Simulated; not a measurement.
Several starts with the same atoms were relaxed. Al(OEt)3. Multiplicity 1 throughout.

Start A:

```xyz
25

Al     0.0425    -0.2241    -0.0612
O     -1.5724    -0.4271     0.2401
C     -2.8958    -0.6565    -0.1477
C     -3.7949     0.4866     0.3139
H     -2.9594    -0.7621    -1.2363
H     -3.2293    -1.5982     0.3096
H     -3.4697     1.4214    -0.1385
H     -4.8237     0.2880     0.0242
H     -3.7418     0.5896     1.3951
O      0.6485    -0.5443    -1.5723
C      1.7164    -0.5082    -2.4744
C      1.6536     0.7398    -3.3441
H      2.6704    -0.5356    -1.9359
H      1.6484    -1.4068    -3.1022
H      1.7176     1.6250    -2.7149
H      2.4758     0.7454    -4.0545
H      0.7121     0.7684    -3.8868
O      1.0516     0.2932     1.1495
C      1.2872     0.5775     2.4971
C      2.0225    -0.5715     3.1738
H      1.8952     1.4914     2.5426
H      0.3415     0.7674     3.0178
H      2.9529    -0.7774     2.6496
H      2.2442    -0.3152     4.2059
H      1.4066    -1.4668     3.1497
```
Charge 0, spin multiplicity 1.

The numbers are results of PBE0/def2-SVP, restricted, not measurements.

|  | start | first stationary point | final structure | point group | ΔE (kcal/mol) |
|---|---|---|---|---|---|
| A | reference geometry (rough xTB geometry) | minimum | same bonds, trigonal planar | C1 | 0.0 |
| B | ligands placed rigidly round Al1: trigonal planar | minimum | same bonds, trigonal planar | C1 | 0.0 |
| C | ligands placed rigidly round Al1: trigonal pyramidal | minimum | same bonds, trigonal planar; against A: another conformation, Al–O–C–C torsions 58/72/73° against 56/57° | C1 | 1.5 |

ΔE is the electronic energy of the final structure above the lowest one found. Bonds are judged by distance (1.2 times the sum of covalent radii, 1.32 for bridging hydrogen, 1.5 where pieces are held stiffly; atoms across a flat four-ring of two O, N, S or halogen bridges, and doubly bridged s-block atoms, are not joined). These are local relaxations, not a global search.
